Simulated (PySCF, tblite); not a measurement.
Isomers of C7H9PS. Level: GFN2-xTB in tblite, geometry and Hessian alike; calculated harmonic values, unscaled, isolated species. The method is semi-empirical: single wavenumbers can be off by several per cent or more. Modes of hydrogen on phosphorus can be 10 to 20 % off. One conformer each.

Electronic energies: PBE0/pcSseg-1 single points on the GFN2-xTB geometries (PySCF, gas phase).

```tsv
SMILES	electronic energy, lowest = 0 (kcal/mol)
CC(C)=Pc1ccsc1	16.6
CSc1cccc(C)p1	0.5
C=CCPc1cccs1	21.2
c1cc(PC2CC2)cs1	24.2
CSc1ccc(C)cp1	0.0
CC(C)=Pc1cccs1	16.4
```

Problem. How do GFN2-xTB zero-point energies change the relative energies?

Solution. 
```tsv
SMILES	ZPE (kcal/mol)	of it from modes above 1550 cm⁻¹	electronic (kcal/mol)	with ZPE, lowest = 0 (kcal/mol)	lowest mode (cm⁻¹)	rings
CSc1ccc(C)cp1	85.9	41.3	0.0	0.0	43	1
CSc1cccc(C)p1	85.9	41.2	0.5	0.5	57	1
CC(C)=Pc1cccs1	85.9	39.2	16.4	16.4	16	1
CC(C)=Pc1ccsc1	85.7	39.2	16.6	16.4	31	1
C=CCPc1cccs1	83.9	40.8	21.2	19.3	23	1
c1cc(PC2CC2)cs1	85.0	38.6	24.2	23.3	34	2
```

The zero-point energies span 2.0 kcal/mol, from `C=CCPc1cccs1` to `CSc1ccc(C)cp1`. The order is unchanged, ties at the printed digit aside.

Problem. And how do the electronic energies of GFN2-xTB itself compare?

Solution. `CSc1ccc(C)cp1` 0.0; `CSc1cccc(C)p1` 1.4; `CC(C)=Pc1cccs1` 14.3; `CC(C)=Pc1ccsc1` 14.0; `C=CCPc1cccs1` 20.3; `c1cc(PC2CC2)cs1` 14.3 kcal/mol, lowest = 0. Against the energies above, taken from the same isomer `CSc1ccc(C)cp1`, the largest difference is 9.9 kcal/mol.

Problem. What do entropy and thermal enthalpy add at 298.15 K and 1 bar (rigid rotor, harmonic oscillator, one conformer each)?

Solution. 
```tsv
SMILES	point group	symmetry number	S (cal/(mol K))	H − H(0) (kcal/mol)	ZPE + H − H(0) − TS (kcal/mol)
CSc1cccc(C)p1	Cs	1	100.2	7.04	63.0
CC(C)=Pc1ccsc1	C1	1	102.5	7.14	62.3
c1cc(PC2CC2)cs1	C1	1	98.5	6.51	62.1
```

Not tabulated: `CSc1ccc(C)cp1` (point group not settled); `CC(C)=Pc1cccs1` (lowest mode only 16 cm⁻¹); `C=CCPc1cccs1` (lowest mode only 23 cm⁻¹).

Wall times with 18 atoms in the input, where recorded: PBE0/pcSseg-1 NMR shielding in PySCF (6 runs), 51 s to 2.4 min each. They ran on one thread of Arm Neoverse N1 or Intel Xeon Platinum 8488C (where recorded). Some hosts were shared with other jobs, which can slow a run.
